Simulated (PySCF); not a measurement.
Lr⁶⁹⁺: ionisation energy

Lr⁶⁹⁺ [Ar] 3d10 4s2 4p4 (3P) → Lr⁷⁰⁺ [Ar] 3d10 4s2 4p3 (4S), as a difference of total energies. Computed with PySCF 2.14 in an even-tempered Gaussian basis (17 s from 12 bohr⁻², ratio 2.5; 14 p from 15 bohr⁻², ratio 2.5; 7 d from 27 bohr⁻², ratio 2.5; 4 f from 74 bohr⁻², ratio 2.7; 4 g from 110 bohr⁻², ratio 2.7), with scalar relativity by spin-free X2C-1e. Correlated levels: outer shells: [Ne] frozen; virtual orbitals above 40 to 60 times the deepest correlated orbital energy dropped. The calculations carry no spin-orbit coupling.

```csv
method,ionisation energy (eV)
UHF,5311.8
LDA,5316.2
PBE,5315.6
r2SCAN,5314.5
B3LYP,5315.8
MP2 (outer shells),5313.5
SCS-MP2 (outer shells),5313.5
```

Q: Estimate what BLYP gives.

A: 5315.9 eV, closest to B3LYP among the rows shown.

Q: Estimate what PBE0 gives.

A: 5315.1 eV, closest to PBE among the rows shown.

Spin-orbit coupling is strong in these open shells (close to jj coupling). The scalar numbers leave it out and a first-order estimate fails, so it can dominate the gap to the real levels.

Breit and QED terms and the two-electron picture change are absent.

For comparison: 5160 ± 50 eV (theoretical estimate listed by NIST; NIST Atomic Spectra Database, ionization energies).
